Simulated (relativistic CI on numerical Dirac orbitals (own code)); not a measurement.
## Rf91+: q coefficients and field-shift factors

These numbers are calculated, not measured: Dirac-Coulomb-Breit CI, KLI orbitals optimised for each configuration, derivatives by finite differences, unscaled Slater integrals, QED left out (own radial code, finite nucleus).

Configurations in the expansion (outside the closed core [Ne]): 3s2 3p, 3s2 3d, 3s 3p2, 3p3, 3s 3p 3d, 3p 3d2, 3s 3d2, 3p2 3d. Levels of other configurations are missing.

With x = (α/α₀)² − 1 an excitation energy changes as ω = ω₀ + qx; K = 2q/ω₀ is the relative enhancement. Terms are leading LS components, so labels can repeat. The field-shift factor is F = δν/δ⟨r²⟩ for the transition from the lowest level.

Lowest level 3s2 3p 2P°_1/2.

```
           Level  ω₀ (cm⁻¹)   q (cm⁻¹)      K  F (GHz/fm²)
   3s 3p2 4P_1/2    2544871     956200  0.751      -134000
  3s2 3p 2P°_3/2   16165260  2.577e+07   3.19       -28800
   3s 3p2 4P_3/2   18280908  2.659e+07   2.91      -157000
   3s 3p2 2D_5/2   18523860  2.662e+07   2.87      -160000
   3s2 3d 2D_3/2   18660021  2.635e+07   2.82      -105000
   3s 3p2 2P_1/2   18911075  2.667e+07   2.82      -161000
   3s2 3d 2D_3/2   19256084   2.64e+07   2.74       -88000
3s 3p 3d 4F°_3/2   20903957  2.684e+07   2.57      -166000
3s 3p 3d 2F°_5/2   21159386  2.685e+07   2.54      -161000
     3p3 2P°_3/2   21252167  2.729e+07   2.57      -236000
3s 3p 3d 4D°_1/2   21539471  2.701e+07   2.51      -161000
3s 3p 3d 2P°_3/2   21766330  2.733e+07   2.51      -212000
   3s2 3d 2D_5/2   22148735  2.941e+07   2.66       -28400
```

At this charge energies of transitions that change n are usually good to better than 1 %, and those within a shell (Δn = 0) to a few per cent.
